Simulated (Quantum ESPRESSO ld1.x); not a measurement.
Values are calculated unless marked as measured or tabulated.
Problem. The aim is the lawrencium ion Lr+ in [Rn] 5f14 7s2. What will ld1.x (Quantum ESPRESSO 7.5) do with this input?

```
 &input
    zed=103.0,
    iswitch=1,
    rel=0,
    dft='PW',
    config='[Rn] 5f14 7s2',
    noscf=.true.,
    prefix='ld1',
    max_out_wfc=37,
    file_charge='ld1.rho',
 /
```

Solution. Ran as typed. With noscf the program prints the levels of a bare nucleus, with no screening and no total energy; they are not those of the atom.

Output (excerpt):

```
     Program LD1 v.7.5 starts

     --------------------------- All-electron run ----------------------------

     atomic number is103.00
     dft =PW   lsd =0 sic =0 latt =0  beta=0.20 tr2=1.0E-14
     Exchange-correlation= PW
                           (   1   4   0   0   0   0   0)
     mesh =2031 r(mesh) = 100.01008 a.u. xmin = -7.00 dx = 0.00800
     1 Ry =  13.60569312 eV

     n l     nl                  e(Ry)          e(Ha)          e(eV)
     1 0     1S 1( 2.00)    -10609.0000     -5304.5000   -144342.7983
     2 0     2S 1( 2.00)     -2652.2500     -1326.1250    -36085.6996
     2 1     2P 1( 6.00)     -2652.2500     -1326.1250    -36085.6996
     3 0     3S 1( 2.00)     -1178.7778      -589.3889    -16038.0887
     3 1     3P 1( 6.00)     -1178.7778      -589.3889    -16038.0887
     4 0     4S 1( 2.00)      -663.0625      -331.5313     -9021.4249
     4 1     4P 1( 6.00)      -663.0625      -331.5313     -9021.4249
     3 2     3D 1(10.00)     -1178.7778      -589.3889    -16038.0887
     5 0     5S 1( 2.00)      -424.3600      -212.1800     -5773.7120
     5 1     5P 1( 6.00)      -424.3600      -212.1800     -5773.7120
     4 2     4D 1(10.00)      -663.0625      -331.5313     -9021.4249
     6 0     6S 1( 2.00)      -294.6944      -147.3472     -4009.5222
     5 2     5D 1(10.00)      -424.3600      -212.1800     -5773.7119
     4 3     4F 1(14.00)      -663.0625      -331.5313     -9021.4249
     6 1     6P 1( 6.00)      -294.6944      -147.3472     -4009.5222
     5 3     5F 1(14.00)      -424.3600      -212.1800     -5773.7119
     7 0     7S 1( 2.00)      -216.5102      -108.2551     -2945.7714
```

Run on one thread of a shared host, so times are rough (Intel(R) Xeon(R) Processor @ 2.60GHz): 0.53 s of CPU time, 0.62 s wall on 2031 mesh points.
